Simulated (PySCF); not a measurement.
- σ from GIAO-PBE0/pcSseg-1
- coordinates at the GFN2-xTB level
- code: PySCF 2.14.0 with density-fitted response routines
- non-relativistic, one conformer, averaged over atoms made equivalent by symmetry, fast rotation or ring inversion, no solvent

Shifts are taken against calculated references (same method and geometry level): 1H (σref 31.72) and 13C (σref 186.93) against TMS. Shifts are as computed. Against solution values, carbons near 30 ppm lie about +3 ppm off and those near 130 ppm about +5 ppm; carbons on Cl a further +6 ppm. Of 1309 compounds with measured shifts, 239 miss one by over three times the rms of a fit or turn the order of signals round; such compounds aren't used in these exercises. Carbons bonded to Cl come out too deshielded.

Question: Order these molecules by the shift of their most shielded carbon, lowest δ first.
A. C#C[C@@H](C)N(C)C(=O)[SiH3]
B. C=C[Si@H](C#N)C=O
C. CO/C(=C/[SiH2]C)CC#N
D. CC[SiH2]/C=C(\C#N)OC
E. ClC1=C2C=CC=C2O[SiH2]1

Answer: C (-7.4 ppm, methyl carbon bonded to Si), D (6.7 ppm, sp3 CH2 bonded to Si), A (21.9 ppm, methyl carbon), E (104.3 ppm, β carbon of an enol-ether or enamine type C=C), B (122.4 ppm, nitrile carbon).

Question: Order these molecules by the shift of their most deshielded carbon, lowest δ first.
A. C=C[Si@H](C#N)C=O
B. C#C[C@@H](C)N(C)C(=O)[SiH3]
C. CO/C(=C/[SiH2]C)CC#N
D. CC[SiH2]/C=C(\C#N)OC

Answer: D (150.1 ppm, alkene carbon bearing oxygen), C (170.2 ppm, alkene carbon bearing oxygen), B (181.6 ppm, carbonyl carbon), A (238.1 ppm, carbonyl carbon).

Question: How many 13C and 1H signals does each give (equivalence by symmetry and fast rotation, but not about amide C–N or C=N bonds)? `CO/C(=C/[SiH2]C)CC#N`, `CC[SiH2]/C=C(\C#N)OC`, `ClC1=C2C=CC=C2O[SiH2]1`, `C#C[C@@H](C)N(C)C(=O)[SiH3]`, `C=C[Si@H](C#N)C=O`

Answer: CO/C(=C/[SiH2]C)CC#N: 6 C, 5 H; CC[SiH2]/C=C(\C#N)OC: 6 C, 5 H; ClC1=C2C=CC=C2O[SiH2]1: 6 C, 4 H; C#C[C@@H](C)N(C)C(=O)[SiH3]: 6 C, 5 H; C=C[Si@H](C#N)C=O: 4 C, 5 H.

Time and hardware: 5 timed runs behind this (PBE0/pcSseg-1 NMR shielding; inputs of 12 to 20 atoms) took 38 s to 1.7 min of wall time each (median 80 s), on one thread of various Arm Neoverse and Intel Xeon processors. The hosts were shared with other jobs.
